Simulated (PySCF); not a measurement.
Si(H)(SiH3) (H4Si2), SMILES [SiH][SiH3] (connectivity only; charge and spin as stated), neutral, multiplicity 1. Atoms are numbered in the order given.

```xyz
6

Si    -0.0590     1.0293     0.8213
H     -0.3210     1.8608    -0.4321
Si     0.0721    -0.8837    -0.5918
H      0.9707    -0.6748    -1.7638
H     -1.3177    -1.0848    -1.1083
H      0.4848    -2.1403     0.0913
```
Charge 0, spin multiplicity 1.

Geometry: PBE0-D3(BJ)/def2-TZVP. The isomer is the one that the SMILES or the coordinates give; other isomers of the formula were not compared.

All values below come from HF/def2-TZVPD (PySCF).

Atomic charges (e):

```csv
atom,IAO,meta-Löwdin
Si1,0.19,0.16
H2,-0.16,-0.13
Si3,0.45,0.36
H4,-0.16,-0.12
H5,-0.16,-0.13
H6,-0.17,-0.14
```
